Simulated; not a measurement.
All-electron atom: neutral livermorium in [Rn] 5f14 6d10 7s2 7p4 (a chosen configuration; the ground configuration is not known).

Calculated with a radial shooting solver on a logarithmic mesh with Libxc functionals: non-relativistic Kohn-Sham, LDA (Slater exchange, VWN5 correlation), spin-polarised, spherical densities, point nucleus; open shells are filled with parallel spins first (spin-orbit coupling, left out, can overturn this in heavy ions); relativity is left out, which matters for an element this heavy.

Energy parts (eV):
part                       energy
total                 -1210344.38
kinetic                1210086.12
electron-nucleus      -2865718.40
Hartree                 462187.60
exchange-correlation    -16899.70

Orbitals (lengths in bohr, moments of r in powers of bohr; <r^-3> diverges for s and p1/2):
orbital,occ.,eigenvalue (eV),<r^-3>
1s up,1,-162489.4,-
1s down,1,-162489.4,-
2s up,1,-29563.48,-
2s down,1,-29563.47,-
2p up,3,-28821.93,57940
2p down,3,-28821.92,57940
3s up,1,-8076.432,-
3s down,1,-8076.422,-
3p up,3,-7693.610,13760
3p down,3,-7693.598,13760
3d up,5,-6975.344,2565
3d down,5,-6975.334,2565
4s up,1,-2338.386,-
4s down,1,-2338.370,-
4p up,3,-2147.450,3960
4p down,3,-2147.434,3960
4d up,5,-1787.256,698.2
4d down,5,-1787.240,698.2
4f up,7,-1278.320,201.0
4f down,7,-1278.306,201.0
5s up,1,-603.8575,-
5s down,1,-603.8294,-
5p up,3,-518.4586,1155
5p down,3,-518.4292,1155
5d up,5,-362.0237,184.9
5d down,5,-361.9912,184.9
5f up,7,-158.2266,42.41
5f down,7,-158.1869,42.42
6s up,1,-114.1199,-
6s down,1,-114.0392,-
6p up,3,-83.6928,254.7
6p down,3,-83.5991,255.0
6d up,5,-33.9144,30.12
6d down,5,-33.7279,30.32
7s up,1,-12.3350,-
7s down,1,-11.4923,-
7p up,3,-5.9781,26.15
7p down,1,-5.1339,25.75

The highest occupied level is 7p down at -5.134 eV. The density falls to 0.001 e/bohr^3 at r = 5.05 bohr. Virial ratio -V/T = 2.00021. The electron density at the nucleus is 1.134e+06 e/bohr^3. Spin moment in Bohr magnetons: 2. Summed over all electrons, <r^2> = 106.3 bohr^2, which gives a Langevin (diamagnetic) susceptibility term of -84.2 x 10^-6 cm^3/mol.

Time and hardware: the calculation behind this took 2.9 s of wall time on one thread (processor not recorded).
